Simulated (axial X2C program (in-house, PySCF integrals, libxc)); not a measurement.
## McC⁺: from the spin-free to the two-component result

All values were computed with an in-house all-electron X2C program for linear molecules (integrals from PySCF). Spin-free means the one-electron spin-free X2C Hamiltonian; two-component (2c) means X2C with spin–orbit coupling and atomic mean-field two-electron Coulomb and Gaunt terms, so the difference of the two also holds small scalar two-electron terms. Basis: Mc dyall-cv3z [14s16p11d8f1g], C dyall-v3z [7s6p2d1f] (cores contracted in-house); Gaussian nuclei, density fitting, unrestricted open shells. Masses: Mc 290 u (mass number), C 12.000 u.

Spin-free state: M_S = 2, Λ = 1 (beyond evenly filled blocks: σα, 2 × π+α, π-α); fragments Mc+ + C.

| level | Re (Å) | ωe (cm⁻¹) | De (eV) | μ (D) |
| --- | --- | --- | --- | --- |
| B3LYP | 2.401 | 435.8 | 1.567 | -0.48 |

Dipoles are positive if C is the positive end and refer to the centre of mass.

Two-component determinant lowest at the distance of the search:

Ω = 2 (⟨Sz⟩ = 0.95, ⟨Lz⟩ = 1.05 at B3LYP); fragments Mc+ + C.

```csv
level,Re (Å),ωe (cm⁻¹),De (eV),μ (D)
B3LYP,3.207,117.8,0.093,0.83
```

Q: From the two tables, how do the constants change at the B3LYP level (2c against spin-free)?

A: At the B3LYP level Re rises by 0.806 Å and ωe falls by 318.0 cm⁻¹; De is not compared, since the atomic limits differ or miss part of their spin–orbit lowering. The two determinants differ in configuration, so these shifts compare two states and are not the spin–orbit effect on one state.

The state is a single determinant with fixed occupations, the lowest that a limited PBE0 search found. Dissociation energies refer to the lowest single-determinant-based atoms at the same level and basis. Density functionals use the spin component along the axis (collinear). A 2c atom that is not at its ground J level misses part of its spin–orbit lowering, and De is too large by that part (0.04 eV or less for light atoms). This holds for B3LYP. Other states lie close and PBE0, whose exact exchange favours high spin, may order them wrongly; the determinant shown need not be the ground state. The nearest other spin-free determinant of the search, M_S = 1, Λ = 2, lies 0.62 eV up at the distance of the search. The functionals have no current-density term, which raises determinants with orbital currents, atoms included. With several unpaired electrons one determinant need not be a pure state. Open-shell Ω = 0 determinants with evenly filled partner blocks cannot be reached by this program, so the Ω shown need not be the lowest component.

Of two timed runs behind this (inputs of 2 atoms), the shorter took 21 s of wall time and the longer 31 s, on one thread of Arm Neoverse N1. The hosts were shared with other jobs.
